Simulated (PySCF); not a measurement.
Choosing a molecule for a target property.

Each SMILES stands for a single optimised conformer of the isolated species, non-relativistic unless stated; the electronic structure was computed with PySCF and density fitting.

The conformers computed, where there is a choice (atom-mapped SMILES and torsion angles):
- `[CH3:1][CH2:2][CH:3]=[C:4]=[O:5]`: C1–C2–C3–C4 112°
- `[OH:1][Si:2]([OH:3])([OH:4])[CH:5]1[CH2:6][CH2:7]1`: O1–Si2–C5–C6 155°, H–O1–Si2–O3 -39°, H–O3–Si2–O1 -163°, H–O4–Si2–O1 -37°
- `[CH3:1][O:2][SiH:3]([CH:4]=[O:5])[O:6][CH3:7]`: C1–O2–Si3–C4 178°, O2–Si3–C4–O5 -167°, O2–Si3–O6–C7 168°
- `[F:1][CH:2]([F:3])[O:4][C@@H:5]1[O:6][C@@H:7]1[O:8][SiH3:9]`: F1–C2–O4–C5 172°, C2–O4–C5–O6 -64°, O6–C7–O8–Si9 -10°
- `[CH2:1]=[CH:2][C:3]([CH3:4])=[O:5]`: C1–C2–C3–C4 0°

Question: Wanted: smallest rotational constant above 2.7 GHz (GFN2-xTB) and HOMO–LUMO gap above 9.3 eV (wB97X-D/def2-SVPD), at GFN2-xTB geometries. Which candidate meets both?
A. `CO[SiH](C=O)OC`
B. `N#CC(F)F`
C. `CCC=C=O`
D. `[Si](O)(C1CC1)(O)O`

Answer: B. Computed values:
```csv
species,smallest rotational constant,HOMO–LUMO gap
CO[SiH](C=O)OC,1.109 GHz,9.04 eV
[Si](O)(C1CC1)(O)O,1.515 GHz,11.56 eV
CCC=C=O,2.366 GHz,9.49 eV
N#CC(F)F,3.101 GHz,13.85 eV
```

Question: Wanted: dipole moment between 2 D and 2.3 D (wB97X-D/def2-SVPD) and lowest triplet excitation (Tamm–Dancoff) below 7.4 eV (TDA wB97X-D/def2-SVPD), at GFN2-xTB geometries. Which candidate meets both?
A. `[C@H]1(O[C@@H]1O[SiH3])OC(F)F`
B. `N#CC(F)F`
C. `O[Si](O)(O)C1CC1`
D. `C(C=C=O)C`

Answer: D. Computed values:
```csv
species,dipole moment,lowest triplet excitation (Tamm–Dancoff)
O[Si](O)(O)C1CC1,1.22 D,7.55 eV
[C@H]1(O[C@@H]1O[SiH3])OC(F)F,1.73 D,7.28 eV
C(C=C=O)C,2.13 D,3.33 eV
N#CC(F)F,2.43 D,6.36 eV
```

Question: Wanted: HOMO energy above -9.6 eV (wB97X-D/def2-SVPD) and electronic spatial extent ⟨r²⟩ about the centre of nuclear charge above 700 bohr² (wB97X-D/def2-SVPD), at GFN2-xTB geometries. Which candidate meets both?
A. `CCC=C=O`
B. `CO[SiH](C=O)OC`
C. `N#CC(F)F`
D. `[Si](O)(C1CC1)(O)O`
E. `C=CC(C)=O`
F. `[C@@H]1(OC(F)F)O[C@@H]1O[SiH3]`

Answer: B. Computed values:
```csv
species,HOMO energy,electronic spatial extent ⟨r²⟩ about the centre of nuclear charge
N#CC(F)F,-12.82 eV,361 bohr²
[C@@H]1(OC(F)F)O[C@@H]1O[SiH3],-10.08 eV,1508 bohr²
[Si](O)(C1CC1)(O)O,-9.92 eV,923 bohr²
C=CC(C)=O,-9.37 eV,431 bohr²
CO[SiH](C=O)OC,-8.75 eV,1074 bohr²
CCC=C=O,-8.55 eV,531 bohr²
```

Time and hardware: 6 timed runs behind this (TDDFT wB97X-D/def2-SVPD; inputs of 6 to 15 atoms) needed 8.5 s to 2.5 min of wall time each (median 19 s), on one thread of various AMD EPYC and Arm Neoverse processors (where recorded). Some hosts were shared with other jobs.
